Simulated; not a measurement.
Values are calculated unless marked as measured or tabulated.
The curium ion Cm4+, 92 electrons, occupied as [Hg] 5f6 6p5 6d1 (not the ground configuration). Level of theory: scalar-relativistic Kohn-Sham, PBEsol, spin-polarised, spherical densities, finite nucleus; open shells are filled with parallel spins first (spin-orbit coupling, left out, can overturn this in heavy ions); Fermi nuclear charge, rms radius 5.8153 fm (a radial shooting solver on a logarithmic mesh with Libxc functionals).

Local quantities along the radius. ELF = 1/(1 + alpha^2) is the electron localisation function; alpha = (tau - tau_W)/tau_unif compares the Pauli kinetic energy density with that of the uniform gas (summed over spins); s = |grad rho|/(2 (3 pi^2)^(1/3) rho^(4/3)) is the reduced gradient. tau is taken from the large components.

r (bohr)     ELF    alpha       s
0.0009523  1.000  0.01992  0.9637
0.001291   0.999  0.02356  0.8428
0.001749   0.999  0.02912  0.7562
0.002371   0.999  0.03810  0.6996
0.003187   0.997  0.05308  0.6706
0.004319   0.993  0.08177  0.6667
0.005854   0.980   0.1412  0.6878
0.007934   0.929   0.2771  0.7278
0.01067    0.745   0.5846  0.7540
0.01446    0.431    1.150  0.6738
0.01959    0.345    1.377  0.4321
0.02655    0.555   0.8950  0.2834
0.0357     0.738   0.5956  0.3381
0.04838    0.653   0.7294  0.4579
0.06557    0.368    1.310  0.3993
0.08887    0.499    1.001  0.2015
0.1195     0.703   0.6493  0.3162
0.1619     0.429    1.153  0.4454
0.2195     0.422    1.170  0.1655
0.2974     0.715   0.6313  0.2972
0.3999     0.473    1.055  0.5438
0.5419     0.383    1.269  0.3113
0.7345     0.644   0.7432  0.3896
0.9954     0.451    1.104  0.5405
1.338      0.496    1.008  0.5539
1.814      0.547   0.9106  0.8887
2.458      0.241    1.776   1.798
3.331      0.028    5.852   4.131
4.479      0.002    25.59   11.71
6.07       0.000    249.6   53.38

On this mesh the ELF has minima near r = 0.020, 0.066, 0.19, 0.47, 1.2 bohr, which separate the shells, and maxima near 0.036 (0.74), 0.12 (0.70), 0.30 (0.71), 0.73 (0.64), 1.6 (0.56).

The calculation behind this took 0.36 s (wall time) on one thread (processor not recorded).
